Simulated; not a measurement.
Relaxation of C2H4AlN (drawn as C1=[N][AlH][CH2]1; pre-relaxed with B3LYP (VWN5)/def2-TZVP). Method: frozen-core MP2/def2-TZVP, restricted.

Input:
```yaml
crystal:
  periodic: [false, false, false]
  atoms:
    - { symbol: N, position_ang: [0.320921, 1.541358, -0.194742] }
    - { symbol: C, position_ang: [-0.693077, 0.781543, 0.010287] }
    - { symbol: C, position_ang: [-0.449569, -0.730858, 0.130183] }
    - { symbol: Al, position_ang: [1.354177, -0.001188, -0.172269] }
    - { symbol: H, position_ang: [-1.712199, 1.190074, 0.099339] }
    - { symbol: H, position_ang: [-0.965763, -1.309042, -0.640245] }
    - { symbol: H, position_ang: [-0.744067, -1.13533, 1.101762] }
    - { symbol: H, position_ang: [2.889578, -0.336658, -0.334215] }
basis:
  gaussian: { orbitals: def2-TZVP }
correlation:
  method: mp2
scf:
  omitted_lower_state_checks: [cluster_reference, increment]
magnetization:
  spin_polarized: false
relax:
  f_tol: 0.004
  max_steps: 150
  escape_saddle: false
```

Output:

```
[...]
these checks for a lower state are left out or cut short: cluster_reference, increment
integrals: 0.16 GiB planned
1126 factors; integrals over basis functions are off by at most 4.7e-4 eV
mean field: 0.48 GiB planned
mean field evaluation 1: about -10184.7797 eV, gradient 4.0e1 eV
mean field evaluation 2: about -10185.0979 eV, gradient 4.0e1 eV
mean field evaluation 4: about -10189.2458 eV, gradient 4.5e0 eV
mean field evaluation 8: about -10189.3445 eV, gradient 5.2e-1 eV
mean field -10189.34651289 eV, -374.4515777617 hartree, gradient 3.5e-6 eV, S^2 0.000000; 0 other end points of the search recorded, 0 dependent functions left out
8 core orbitals not correlated
reference -10189.34651289 eV, -374.4515777617 hartree; 10, 10 occupied and 136, 136 virtual orbitals, 1126 factors
densities: 0.53 GiB planned
second order -15.86581522 eV of doubles, -0.00000000 eV of singles
the calculation of the forces begins
mean field evaluation 16: about -10188.9689 eV, gradient 1.9e0 eV
relax step   1: F+E_penalty+E_count = -10205.21232811 eV  Δ(F+E_penalty+E_count) = +0.000e0 eV  max|allowed force component| = 5.467e-1 eV/Å  Δτ_max = 0.0000 Å  (63 SCF iters, accepted)
these checks for a lower state are left out or cut short: starts, cluster_reference, orbital_swaps, neighbouring_geometries, increment
integrals: 0.16 GiB planned
1126 factors; integrals over basis functions are off by at most 4.7e-4 eV
mean field: 0.48 GiB planned
mean field -10189.33329778 eV, -374.4510921154 hartree, gradient 1.0e-6 eV, S^2 0.000000; 0 other end points of the search recorded, 0 dependent functions left out
8 core orbitals not correlated
reference -10189.33329778 eV, -374.4510921154 hartree; 10, 10 occupied and 136, 136 virtual orbitals, 1126 factors
densities: 0.53 GiB planned
second order -15.88337007 eV of doubles, -0.00000000 eV of singles
the calculation of the forces begins
relax step   2: F+E_penalty+E_count = -10205.21666785 eV  Δ(F+E_penalty+E_count) = -4.340e-3 eV  max|allowed force component| = 2.107e-1 eV/Å  Δτ_max = 0.0062 Å  (64 SCF iters, accepted)
these checks for a lower state are left out or cut short: starts, cluster_reference, orbital_swaps, neighbouring_geometries, increment
integrals: 0.16 GiB planned
1126 factors; integrals over basis functions are off by at most 4.7e-4 eV
mean field: 0.48 GiB planned
mean field evaluation 32: about -10188.9560 eV, gradient 8.4e-3 eV
mean field -10189.32378373 eV, -374.4507424805 hartree, gradient 1.0e-6 eV, S^2 0.000000; 0 other end points of the search recorded, 0 dependent functions left out
8 core orbitals not correlated
reference -10189.32378373 eV, -374.4507424805 hartree; 10, 10 occupied and 136, 136 virtual orbitals, 1126 factors
densities: 0.53 GiB planned
second order -15.89364330 eV of doubles, -0.00000000 eV of singles
the calculation of the forces begins
relax step   3: F+E_penalty+E_count = -10205.21742704 eV  Δ(F+E_penalty+E_count) = -7.592e-4 eV  max|allowed force component| = 3.769e-2 eV/Å  Δτ_max = 0.0035 Å  (64 SCF iters, accepted)
these checks for a lower state are left out or cut short: starts, cluster_reference, orbital_swaps, neighbouring_geometries, increment
integrals: 0.16 GiB planned
1126 factors; integrals over basis functions are off by at most 4.7e-4 eV
mean field: 0.48 GiB planned
mean field -10189.32285946 eV, -374.4507085141 hartree, gradient 1.0e-6 eV, S^2 0.000000; 0 other end points of the search recorded, 0 dependent functions left out
8 core orbitals not correlated
reference -10189.32285946 eV, -374.4507085141 hartree; 10, 10 occupied and 136, 136 virtual orbitals, 1126 factors
densities: 0.53 GiB planned
second order -15.89460264 eV of doubles, -0.00000000 eV of singles
the calculation of the forces begins
relax step   4: F+E_penalty+E_count = -10205.21746210 eV  Δ(F+E_penalty+E_count) = -3.507e-5 eV  max|allowed force component| = 1.332e-2 eV/Å  Δτ_max = 0.0011 Å  (64 SCF iters, accepted)
these checks for a lower state are left out or cut short: starts, cluster_reference, orbital_swaps, neighbouring_geometries, increment
integrals: 0.16 GiB planned
1126 factors; integrals over basis functions are off by at most 4.6e-4 eV
mean field: 0.48 GiB planned
mean field evaluation 64: about -10189.3227 eV, gradient 2.0e-6 eV
mean field -10189.32270693 eV, -374.4507029086 hartree, gradient 1.0e-6 eV, S^2 0.000000; 0 other end points of the search recorded, 0 dependent functions left out
8 core orbitals not correlated
reference -10189.32270693 eV, -374.4507029086 hartree; 10, 10 occupied and 136, 136 virtual orbitals, 1126 factors
densities: 0.53 GiB planned
second order -15.89475792 eV of doubles, -0.00000000 eV of singles
the calculation of the forces begins
relax step   5: F+E_penalty+E_count = -10205.21746485 eV  Δ(F+E_penalty+E_count) = -2.749e-6 eV  max|allowed force component| = 1.192e-2 eV/Å  Δτ_max = 0.0008 Å  (64 SCF iters, accepted)
these checks for a lower state are left out or cut short: starts, cluster_reference, orbital_swaps, neighbouring_geometries, increment
integrals: 0.16 GiB planned
1126 factors; integrals over basis functions are off by at most 4.6e-4 eV
mean field: 0.48 GiB planned
mean field -10189.32285485 eV, -374.4507083445 hartree, gradient 1.0e-6 eV, S^2 0.000000; 0 other end points of the search recorded, 0 dependent functions left out
8 core orbitals not correlated
reference -10189.32285485 eV, -374.4507083445 hartree; 10, 10 occupied and 136, 136 virtual orbitals, 1126 factors
densities: 0.53 GiB planned
second order -15.89461486 eV of doubles, -0.00000000 eV of singles
the calculation of the forces begins
relax step   6: F+E_penalty+E_count = -10205.21746971 eV  Δ(F+E_penalty+E_count) = -4.853e-6 eV  max|allowed force component| = 2.541e-3 eV/Å  Δτ_max = 0.0007 Å  (63 SCF iters, accepted)
these checks for a lower state are left out or cut short: cluster_reference, increment
integrals: 0.16 GiB planned
1126 factors; integrals over basis functions are off by at most 4.6e-4 eV
mean field: 0.48 GiB planned
mean field evaluation 96: about -10188.0629 eV, gradient 2.4e1 eV
mean field -10189.32285485 eV, -374.4507083445 hartree, gradient 1.0e-6 eV, S^2 0.000000; 1 other end points of the search recorded, 0 dependent functions left out
8 core orbitals not correlated
reference -10189.32285485 eV, -374.4507083445 hartree; 10, 10 occupied and 136, 136 virtual orbitals, 1126 factors
densities: 0.53 GiB planned
second order -15.89461486 eV of doubles, -0.00000000 eV of singles
the calculation of the forces begins
Total energy: -10205.21746971 eV, -375.0348246668 hartree
Atom 0 at     0.322908     1.550421    -0.195825 Å, force     0.001655    -0.000958    -0.000976 eV/Å
Atom 1 at    -0.696216     0.777061     0.011004 Å, force    -0.000735     0.002541     0.002304 eV/Å
Atom 2 at    -0.448518    -0.731650     0.130109 Å, force    -0.000351    -0.002512    -0.000782 eV/Å
Atom 3 at     1.355509    -0.001612    -0.172442 Å, force     0.000327     0.001081     0.000134 eV/Å
Atom 4 at    -1.713534     1.185319     0.100052 Å, force    -0.000503    -0.000614    -0.000632 eV/Å
Atom 5 at    -0.964274    -1.306249    -0.642943 Å, force    -0.000107    -0.000152    -0.000156 eV/Å
Atom 6 at    -0.742017    -1.132017     1.103424 Å, force    -0.000070     0.000423     0.000160 eV/Å
Atom 7 at     2.886143    -0.341375    -0.333278 Å, force    -0.000214     0.000191    -0.000052 eV/Å
Dipole moment:     0.014614    -0.481045     0.046113 e Å
Checks for a lower state left out: cluster_reference, increment
```

Vibrations at the relaxed geometry, end of the output:

```
Total energy: -10205.21746976 eV, -375.0348246687 hartree
Atom 0 at     0.322908     1.550421    -0.195825 Å, force     0.001654    -0.000956    -0.000976 eV/Å
Atom 1 at    -0.696216     0.777061     0.011004 Å, force    -0.000735     0.002540     0.002304 eV/Å
Atom 2 at    -0.448518    -0.731650     0.130109 Å, force    -0.000352    -0.002512    -0.000782 eV/Å
Atom 3 at     1.355509    -0.001612    -0.172442 Å, force     0.000328     0.001080     0.000134 eV/Å
Atom 4 at    -1.713534     1.185319     0.100052 Å, force    -0.000503    -0.000613    -0.000632 eV/Å
Atom 5 at    -0.964274    -1.306249    -0.642943 Å, force    -0.000107    -0.000152    -0.000155 eV/Å
Atom 6 at    -0.742016    -1.132017     1.103425 Å, force    -0.000070     0.000423     0.000159 eV/Å
Atom 7 at     2.886143    -0.341375    -0.333278 Å, force    -0.000215     0.000191    -0.000052 eV/Å
Dipole moment:     0.014614    -0.481045     0.046113 e Å
Vibrations: 96.14 431.46 532.70 571.61 652.21 653.02 816.36 822.87 906.40 1076.30 1113.10 1312.36 1432.94 1530.84 1988.95 3026.21 3085.56 3143.84 cm⁻¹, zero-point energy 1.437774 eV
Checks for a lower state left out: cluster_reference, increment
```

Outcome: it keeps the bonding that the shown geometry already has: the drawn four-membered ring with all its bonds, plus a short contact across the ring between Al and the CH carbon, which was not drawn but counts as a bond by distance; minimum. Bonds are judged by distance (1.2 times the sum of covalent radii, 1.32 for bridging hydrogen, 1.5 where pieces are held stiffly; atoms across a flat four-ring of two O, N, S or halogen bridges, and doubly bridged s-block atoms, are not joined).
